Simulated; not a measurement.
Computed with an electronic-structure code on PBE0-D4/def2-TZVP structures; ΔE is electronic, products minus reactants. CCSD(T)/CBS adds triple-zeta CCSD(T) − MP2 to the extrapolated MP2 energy (def2 sets, frozen cores). DFT in def2-TZVPP. B3LYP here is the variant with VWN-RPA as its local correlation; programs differ in this. def2 core potentials past Kr. For In outer-core shells are correlated without core-valence functions, which leaves a few kJ/mol of doubt a bond. Each species was taken in one conformer, which may not be the lowest.

Reaction (cleavage of the Si–Al bond): `[CH3][Al]([SiH3])[Cl]` + `[OH][In]([OH])[Cl]` → `[OH][In]([Cl])[O][SiH3]` + `[CH3][AlH][Cl]`

`[CH3][Al]([SiH3])[Cl]`:

Cartesian coordinates in Å:
```
C 0.612 -1.333 1.282
Al -0.072 0.379 0.672
Si -0.513 0.958 -1.667
Cl -0.473 1.869 2.112
H 1.583 -1.546 0.822
H -0.059 -2.145 0.982
H 0.732 -1.371 2.366
H -1.037 2.341 -1.833
H -1.506 0.014 -2.259
H 0.734 0.835 -2.477
```

`[OH][In]([OH])[Cl]`:

```xyz
6

O     1.015   -1.132    1.235
In    0.012   -0.291   -0.227
O    -0.633    1.560   -0.025
Cl   -0.403   -1.469   -2.164
H     1.119   -0.536    1.982
H    -1.109    1.868   -0.801
```

`[OH][In]([Cl])[O][SiH3]`:

Cartesian coordinates in Å:
```
O -1.134 1.271 -1.879
In -1.660 0.234 -0.297
Cl -3.843 -0.103 0.291
O -0.255 -0.548 0.837
Si 1.375 -0.545 0.775
H -0.176 1.308 -1.969
H 1.859 0.237 -0.407
H 1.941 0.079 2.000
H 1.893 -1.933 0.649
```

`[CH3][AlH][Cl]`:

Z-matrix (Å, degrees):
```
C
Al 1 1.938
H 1 1.091 2 112.6
H 1 1.095 2 110.5 3 121.1
H 1 1.095 2 110.6 3 -121.2
Cl 2 2.105 1 119.4 3 0.3
H 2 1.579 1 124.6 3 -179.6
```

```json
{"level": "PBE-D4", "ΔE (kcal/mol)": "-14.3", "difference from CCSD(T)/CBS": "7.6"}
{"level": "r2SCAN-D4", "ΔE (kcal/mol)": "-19.7", "difference from CCSD(T)/CBS": "2.2"}
{"level": "PBE0-D4", "ΔE (kcal/mol)": "-16.9", "difference from CCSD(T)/CBS": "5.0"}
{"level": "B3LYP-D4", "ΔE (kcal/mol)": "-20.9", "difference from CCSD(T)/CBS": "1.0"}
{"level": "ωB97X-V", "ΔE (kcal/mol)": "-21.2", "difference from CCSD(T)/CBS": "0.7"}
{"level": "ωB97M-V", "ΔE (kcal/mol)": "-22.5", "difference from CCSD(T)/CBS": "-0.6"}
{"level": "B2PLYP", "ΔE (kcal/mol)": "-22.3", "difference from CCSD(T)/CBS": "-0.4"}
{"level": "PBE", "ΔE (kcal/mol)": "-14.2", "difference from CCSD(T)/CBS": "7.7"}
{"level": "r2SCAN", "ΔE (kcal/mol)": "-19.7", "difference from CCSD(T)/CBS": "2.2"}
{"level": "PBE0", "ΔE (kcal/mol)": "-16.8", "difference from CCSD(T)/CBS": "5.1"}
{"level": "B3LYP", "ΔE (kcal/mol)": "-20.7", "difference from CCSD(T)/CBS": "1.2"}
{"level": "HF/def2-TZVPP", "ΔE (kcal/mol)": "-28.2", "difference from CCSD(T)/CBS": "-6.3"}
{"level": "MP2/def2-TZVPP", "ΔE (kcal/mol)": "-23.7", "difference from CCSD(T)/CBS": "-1.8"}
{"level": "SCS-MP2/def2-TZVPP", "ΔE (kcal/mol)": "-24.7", "difference from CCSD(T)/CBS": "-2.8"}
{"level": "CCSD/def2-TZVPP", "ΔE (kcal/mol)": "-22.5", "difference from CCSD(T)/CBS": "-0.6"}
{"level": "CCSD(T)/def2-TZVPP", "ΔE (kcal/mol)": "-21.7", "difference from CCSD(T)/CBS": "0.2"}
{"level": "HF/def2-QZVPP", "ΔE (kcal/mol)": "-28.9", "difference from CCSD(T)/CBS": "-7.0"}
{"level": "MP2/def2-QZVPP", "ΔE (kcal/mol)": "-24.0", "difference from CCSD(T)/CBS": "-2.1"}
{"level": "SCS-MP2/def2-QZVPP", "ΔE (kcal/mol)": "-25.0", "difference from CCSD(T)/CBS": "-3.1"}
{"level": "HF/CBS(def2)", "ΔE (kcal/mol)": "-29.0", "difference from CCSD(T)/CBS": "-7.1"}
{"level": "MP2/CBS(def2)", "ΔE (kcal/mol)": "-23.9", "difference from CCSD(T)/CBS": "-2.0"}
{"level": "CCSD/CBS(def2)", "ΔE (kcal/mol)": "-22.7", "difference from CCSD(T)/CBS": "-0.8"}
{"level": "CCSD(T)/CBS", "ΔE (kcal/mol)": "-21.9", "difference from CCSD(T)/CBS": "0"}
```

Largest T1 diagnostic among the species: 0.016.

From PBE to PBE0 (25 % exact exchange), in def2-TZVPP and without D4, ΔE moves by −2.6 kcal/mol. In def2-TZVPP, CCSD(T) changes the Hartree–Fock value by +6.5 kcal/mol (the triples alone add +0.8 kcal/mol) and MP2 changes it by +4.5 kcal/mol.

CCSD(T)/CBS has its own doubt, a few kJ/mol and more with outer-core shells, so smaller differences from it don't rank the levels.

Wall times of runs on species here (6 to 10 atoms): PBE-D4/def2-TZVPP single point (4 runs), 1.6 to 4.6 s each; B3LYP-D4/def2-TZVPP single point (4 runs), 2.9 to 9.5 s each; B97M-V/def2-TZVPP single point (3 runs), 4.4 to 17 s each; MP2/def2-QZVPP single point (3 runs), 11 to 34 s each; PBE0-D4/def2-TZVP relaxation (4 runs), 8 s to 3.7 min each; PBE0-D4/def2-TZVP vibrational analysis (3 runs), 58 s to 4.5 min each. They ran on 2 to 4 threads of AMD EPYC 7R13 or Arm Neoverse N1 (where recorded). Some hosts were shared, so the times are rough. The program was a development build.
